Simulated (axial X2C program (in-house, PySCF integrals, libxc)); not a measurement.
Spin–orbit effects down a group: molecules with Ca (ions), CCSD

Calculated with an axial X2C code built on PySCF integrals, spin-free (one-electron X2C) or two-component (2c: spin–orbit coupling with atomic mean-field Coulomb and Gaunt terms, which also bring small scalar terms), in Dyall basis sets with cores contracted in-house; open shells are unrestricted.

Basis sets: At dyall-cv3z, Br dyall-cv3z, Ca dyall-cv3z, Cl dyall-av3z, F dyall-av3z, I dyall-cv3z. Frozen shells (counts by l): CaF⁺ Ca 3s2p, F 1s, 8 electrons correlated; CaCl⁺ Ca 3s2p, Cl 2s1p, 8 electrons correlated; CaBr⁺ Br 3s2p1d, Ca 3s2p, 8 electrons correlated; CaI⁺ I 4s3p2d, Ca 3s2p, 8 electrons correlated; CaAt⁺ At 5s4p3d1f, Ca 3s2p, 8 electrons correlated. Coupled cluster in natural virtuals with an MP2 remainder. Where the outer core of a metal is frozen, bonds come out longer and ionisation energies lower.

```json
{"molecule": "CaF⁺", "spin-free state": "M_S = 0, Λ = 0", "Re (Å)": "1.912", "ωe (cm⁻¹)": "661.3", "De (eV)": "5.57", "2c state": "Ω = 0", "Re 2c (Å)": "1.913", "ωe 2c (cm⁻¹)": "661.2", "De 2c (eV)": "5.55"}
{"molecule": "CaCl⁺", "spin-free state": "M_S = 0, Λ = 0", "Re (Å)": "2.382", "ωe (cm⁻¹)": "430.9", "De (eV)": "4.08", "2c state": "Ω = 0", "Re 2c (Å)": "2.382", "ωe 2c (cm⁻¹)": "430.9", "De 2c (eV)": "4.05"}
{"molecule": "CaBr⁺", "spin-free state": "M_S = 0, Λ = 0", "Re (Å)": "2.532", "ωe (cm⁻¹)": "337.5", "De (eV)": "3.54", "2c state": "Ω = 0", "Re 2c (Å)": "2.533", "ωe 2c (cm⁻¹)": "337.2", "De 2c (eV)": "3.40"}
{"molecule": "CaI⁺", "spin-free state": "?", "Re (Å)": "?", "ωe (cm⁻¹)": "?", "De (eV)": "?", "2c state": "?", "Re 2c (Å)": "?", "ωe 2c (cm⁻¹)": "?", "De 2c (eV)": "?"}
{"molecule": "CaAt⁺", "spin-free state": "M_S = 0, Λ = 0", "Re (Å)": "2.843", "ωe (cm⁻¹)": "259.3", "De (eV)": "2.66", "2c state": "Ω = 0", "Re 2c (Å)": "2.866", "ωe 2c (cm⁻¹)": "245.6", "De 2c (eV)": "1.95"}
```

**Question.** Estimate the 2c Re and ωe of CaI⁺ as the mean of its neighbours in the table.

**Answer.** Re ≈ 2.700 Å, ωe ≈ 291.4 cm⁻¹. The CCSD runs give the row below, so the estimate misses by -0.060 Å and 7.1 cm⁻¹.

| molecule | spin-free state | Re (Å) | ωe (cm⁻¹) | De (eV) | 2c state | Re 2c (Å) | ωe 2c (cm⁻¹) | De 2c (eV) |
| --- | --- | --- | --- | --- | --- | --- | --- | --- |
| CaI⁺ | M_S = 0, Λ = 0 | 2.757 | 286.0 | 2.94 | Ω = 0 | 2.760 | 284.3 | 2.66 |

Fragments in 2c: Ca+ + F, Ca+ + Cl, Br + Ca+, I + Ca+, At + Ca+. Each entry is the lowest single determinant of a limited PBE0 search at one distance. De goes to single-determinant-based atoms at the same level (for ions the charge split of lowest energy) and is withheld (n/a) where an atom does not fit its ground term or J level. Main or longest-lived isotopes.

Run times: 10 timed runs behind this (inputs of 2 atoms) needed 8.4 to 19 s of wall time each (median 14 s), on one thread of various Arm Neoverse processors (where recorded). Some hosts were shared, so the times are rough.
